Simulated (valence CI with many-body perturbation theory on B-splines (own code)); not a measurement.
**E1 transitions of Rn55+**

Level of theory: relativistic CI+MBPT: three valence electrons over a frozen Dirac-Fock core [Ar] 3d10, radial functions for each j: 11 s, 11 p, 10 d, 8 f, 5 g, 2 h, with the one-electron correlation potential Σ1, the two-electron term Σ2, the three-electron term Σ3, Breit, model QED; selected CI, second order for the rest, scaled by the run's own slope (own B-spline code, finite nucleus).

The last digits are not significant, and no measured levels were compared; by estimate large intervals hold to a few tenths of a per cent, small ones and those within an open d or f shell to about a per cent.

Lines 151 to 200 of 564 in falling wavelength, among levels below 93.990 Ry, chosen from the strongest by gf and those to the six lowest levels. Wavelengths and rates use the calculated energies. Electric multipoles are in the length gauge with retardation, E1 and E2 with the static RPA response of the core. Weak lines are less certain than strong ones. Lines between different terms over intervals too small for the method are left out, as are lines whose strength nearly cancels. The highest levels of a list are the least certain.

Levels are named by their leading jj configuration (3d3/2^4 stands for four electrons in 3d with j = 3/2), which in mixed levels can hold well under half, so a name can repeat and another be missing. Letters in brackets count levels of one name in rising energy.

| λ vac (Å) | Upper | Lower | A (s⁻¹) | S (a.u.) |
| --- | --- | --- | --- | --- |
| 51.34 | (4p1/2 4d5/2^2) J=7/2 | (4p1/2 4p3/2 4d5/2) J=7/2 [b] | 8.93e+10 | 4.77e-02 |
| 51.23 | (4s 4p3/2 4f5/2) J=9/2 | (4s 4p3/2 4d5/2) J=9/2 | 1.56e+11 | 1.04e-01 |
| 51.04 | (4s 4p1/2 4d5/2) J=3/2 | (4s 4p1/2 4p3/2) J=3/2 [b] | 1.27e+11 | 3.33e-02 |
| 51.00 | (4s 4d5/2^2) J=1/2 | (4s 4p3/2 4d5/2) J=3/2 [b] | 6.85e+11 | 8.97e-02 |
| 50.97 | (4s 4d3/2 4d5/2) J=7/2 [a] | (4s 4p3/2 4d3/2) J=5/2 [a] | 1.22e+11 | 6.39e-02 |
| 50.97 | (4s 4d3/2 4d5/2) J=5/2 [c] | (4s 4p3/2 4d3/2) J=3/2 [b] | 1.10e+11 | 4.30e-02 |
| 50.96 | (4s 4d5/2 4f5/2) J=11/2 | (4s 4p3/2 4f7/2) J=11/2 | 6.04e+10 | 4.73e-02 |
| 50.92 | (4s 4d5/2 4f5/2) J=5/2 [a] | (4s 4p3/2 4f5/2) J=3/2 [b] | 1.64e+11 | 6.43e-02 |
| 50.89 | (4p1/2 4d3/2 4d5/2) J=5/2 [a] | (4p1/2 4p3/2 4d3/2) J=5/2 [a] | 2.36e+11 | 9.22e-02 |
| 50.86 | (4s 4d5/2 4f7/2) J=9/2 | (4s 4p3/2 4f7/2) J=7/2 [a] | 2.26e+11 | 1.47e-01 |
| 50.84 | (4s 4d5/2^2) J=3/2 | (4s 4p3/2 4d5/2) J=1/2 | 5.10e+11 | 1.32e-01 |
| 50.72 | (4s 4d5/2 4f5/2) J=7/2 [a] | (4s 4d3/2 4d5/2) J=5/2 [c] | 2.40e+11 | 1.23e-01 |
| 50.70 | (4p1/2 4d3/2 4d5/2) J=3/2 [a] | (4p1/2 4p3/2 4d3/2) J=3/2 [a] | 3.25e+11 | 8.35e-02 |
| 50.68 | (4p1/2^2 4d5/2) J=5/2 | (4p1/2^2 4p3/2) J=3/2 | 4.34e+11 | 1.67e-01 |
| 50.66 | (4p1/2 4d5/2^2) J=1/2 | (4p1/2 4p3/2 4d5/2) J=1/2 | 2.79e+11 | 3.58e-02 |
| 50.61 | (4p1/2 4d3/2 4d5/2) J=3/2 [b] | (4p1/2 4p3/2 4d3/2) J=3/2 [b] | 1.59e+11 | 4.07e-02 |
| 50.58 | (4s 4d5/2 4f5/2) J=3/2 [b] | (4s 4p3/2 4f7/2) J=5/2 [a] | 1.51e+11 | 3.85e-02 |
| 50.55 | (4p1/2 4p3/2 4d5/2) J=3/2 [b] | (4p1/2 4p3/2^2) J=1/2 | 4.41e+11 | 1.12e-01 |
| 50.52 | (4s 4p3/2 4d5/2) J=5/2 [a] | (4s 4p3/2^2) J=5/2 | 4.34e+11 | 1.66e-01 |
| 50.52 | (4s 4d5/2 4f5/2) J=9/2 | (4s 4p3/2 4f5/2) J=7/2 [a] | 5.95e+11 | 3.78e-01 |
| 50.49 | (4p1/2 4d5/2^2) J=1/2 | (4p1/2 4p3/2 4d5/2) J=3/2 [b] | 7.56e+11 | 9.60e-02 |
| 50.48 | (4s 4p3/2 4f5/2) J=3/2 [b] | (4s 4p3/2 4d3/2) J=3/2 [b] | 2.74e+11 | 6.97e-02 |
| 50.43 | (4s 4d5/2 4f5/2) J=5/2 [a] | (4s 4d3/2 4d5/2) J=5/2 [c] | 1.27e+11 | 4.84e-02 |
| 50.38 | (4p1/2 4p3/2 4d5/2) J=1/2 | (4p1/2 4p3/2^2) J=1/2 | 6.87e+11 | 8.67e-02 |
| 50.36 | (4s 4d3/2 4d5/2) J=5/2 [a] | (4s 4p3/2 4d3/2) J=5/2 [a] | 1.60e+11 | 6.05e-02 |
| 50.31 | (4p1/2 4d3/2 4d5/2) J=1/2 | (4p1/2 4p3/2 4d3/2) J=1/2 [a] | 5.07e+11 | 6.37e-02 |
| 50.29 | (4s 4d3/2 4d5/2) J=5/2 [a] | (4s 4p3/2 4d3/2) J=3/2 [a] | 1.53e+11 | 5.77e-02 |
| 50.19 | (4s 4d5/2 4f5/2) J=11/2 | (4s 4p3/2 4f7/2) J=9/2 [a] | 4.52e+11 | 3.38e-01 |
| 50.16 | (4s 4p3/2 4f7/2) J=5/2 [b] | (4s 4p3/2 4d5/2) J=5/2 [a] | 2.99e+11 | 1.12e-01 |
| 50.15 | (4s 4p3/2 4d5/2) J=1/2 | (4s 4p3/2^2) J=1/2 | 7.43e+11 | 9.26e-02 |
| 50.01 | (4s 4d5/2^2) J=1/2 | (4s 4p3/2 4d5/2) J=1/2 | 3.53e+11 | 4.36e-02 |
| 49.99 | (4s 4p1/2 4d5/2) J=7/2 | (4s 4p1/2 4p3/2) J=5/2 | 4.64e+11 | 2.29e-01 |
| 49.88 | (4s 4d5/2 4f5/2) J=7/2 [a] | (4s 4d3/2 4d5/2) J=5/2 [b] | 3.92e+11 | 1.92e-01 |
| 49.80 | (4s^2 4d5/2) J=5/2 | (4s^2 4p3/2) J=3/2 | 6.01e+11 | 2.20e-01 |
| 49.74 | (4s 4d5/2 4f5/2) J=3/2 [a] | (4s 4p3/2 4f5/2) J=1/2 | 1.79e+11 | 4.35e-02 |
| 49.72 | (4s 4d5/2 4f7/2) J=9/2 | (4s 4p3/2 4f7/2) J=9/2 [a] | 2.87e+11 | 1.74e-01 |
| 49.70 | (4s 4d5/2^2) J=9/2 | (4s 4p3/2 4d5/2) J=7/2 [a] | 6.27e+11 | 3.80e-01 |
| 49.61 | (4p3/2^2 4d5/2) J=3/2 | (4p3/2^3) J=3/2 | 1.03e+12 | 2.47e-01 |
| 49.49 | (4s 4d3/2 4d5/2) J=3/2 | (4s 4p3/2 4d3/2) J=1/2 [a] | 3.11e+11 | 7.45e-02 |
| 49.47 | (4s 4d5/2 4f5/2) J=5/2 [a] | (4s 4p3/2 4f5/2) J=3/2 [a] | 1.87e+11 | 6.70e-02 |
| 49.46 | (4s 4d3/2 4d5/2) J=3/2 | (4s 4p3/2 4d3/2) J=3/2 [a] | 2.36e+11 | 5.63e-02 |
| 49.46 | (4p1/2 4p3/2 4d5/2) J=7/2 [b] | (4p1/2 4p3/2^2) J=5/2 | 8.99e+11 | 4.29e-01 |
| 49.38 | (4s 4d5/2 4f5/2) J=9/2 | (4s 4d3/2 4d5/2) J=7/2 [b] | 1.34e+11 | 7.98e-02 |
| 49.36 | (4s 4p1/2 4d5/2) J=5/2 [a] | (4s 4p1/2 4p3/2) J=3/2 [a] | 5.91e+11 | 2.11e-01 |
| 49.32 | (4p1/2 4p3/2 4d5/2) J=5/2 [b] | (4p1/2 4p3/2^2) J=5/2 | 1.48e+11 | 5.24e-02 |
| 49.31 | (4s 4p1/2 4f5/2) J=5/2 [b] | (4s 4p1/2 4d3/2) J=3/2 [b] | 2.46e+11 | 8.75e-02 |
| 49.28 | (4p1/2 4p3/2 4f7/2) J=7/2 [a] | (4p1/2 4p3/2 4d3/2) J=5/2 [b] | 1.84e+11 | 8.67e-02 |
| 49.28 | (4s 4d5/2 4f5/2) J=1/2 | (4s 4p3/2 4f5/2) J=1/2 | 5.17e+11 | 6.10e-02 |
| 49.25 | (4s 4d5/2^2) J=7/2 | (4s 4p3/2 4d5/2) J=7/2 [b] | 2.03e+11 | 9.56e-02 |
| 49.24 | (4s 4d5/2 4f5/2) J=7/2 [b] | (4s 4d3/2 4d5/2) J=5/2 [c] | 2.25e+11 | 1.06e-01 |

Time and hardware: the run behind this needed 98 s (wall time) on one thread of Arm Neoverse V1. The host was shared with other jobs.
